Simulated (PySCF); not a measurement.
Telling isomers of C6H11N3Si apart by NMR

Level of theory: GFN2-xTB geometry, NMR shieldings at PBE0/pcSseg-1/GIAO, in PySCF 2.14 (in vacuum, single conformer, rapidly exchanging positions averaged, relativity neglected).

δ = σ(ref) − σ, references computed at the same level: $^{1}$H (31.72 ppm) and $^{13}$C (186.93 ppm) against TMS. Where no couplings were computed, multiplicities follow the n + 1 count of equivalent neighbours, and m marks all less simple cases (inequivalent or close neighbours, rings, F or P nearby). Shifts are as computed. Against solution values, carbons near 30 ppm lie about +3 ppm off and those near 130 ppm about +5 ppm. Of 1309 compounds with measured shifts, 239 miss one by over three times the rms of a fit or turn the order of signals round; such compounds aren't used in these exercises.

(1) Tabulate the signals of `Cc1nnn([SiH3])c1C1CC1`, `C=CCn1nc(C)c([SiH3])n1` and their relative energies.

(2) What is the quickest way to tell Cc1nnn([SiH3])c1C1CC1 from C=CCn1nc(C)c([SiH3])n1?

## Answers

(1) 
```json
{"SMILES": "Cc1nnn([SiH3])c1C1CC1", "carbon types": "2×C 1×CH 2×CH2 1×CH3", "δC": "146.3, 145.9, 13.0, 7.7, 7.5", "δH": "5.29 (s, 3H), 2.56 (s, 3H), 1.97 (m, 1H), 0.97 (m, 2H), 0.69 (m, 2H)", "E rel. (kcal/mol)": "0.0"}
{"SMILES": "C=CCn1nc(C)c([SiH3])n1", "carbon types": "2×C 1×CH 2×CH2 1×CH3", "δC": "157.0, 143.5, 139.0, 125.8, 60.3, 13.5", "δH": "6.38 (m, 1H), 5.69 (m, 1H), 5.47 (m, 1H), 4.94 (d, 2H), 4.50 (s, 3H), 2.56 (s, 3H)", "E rel. (kcal/mol)": "4.2"}
```

Energies are electronic energies at PBE0/pcSseg-1 on these geometries, without zero-point or thermal terms, each for the one conformer computed, which needn't be the lowest.

(2) Count the carbon signals: 5 against 6. The first has a three-membered-ring carbon (CH) at 7.5 ppm, the second an alkene CH at 143.5 ppm. Their most deshielded carbons lie at 146.3 and 157.0 ppm. In the proton spectra the most deshielded non-exchanging signals are 5.29 (s, 3H) and 6.38 (m, 1H).

Time and hardware: of two timed runs behind this (PBE0/pcSseg-1 NMR shielding; inputs of 21 atoms), the shorter took 2.1 min of wall time and the longer 2.4 min, on one thread (processor not recorded).
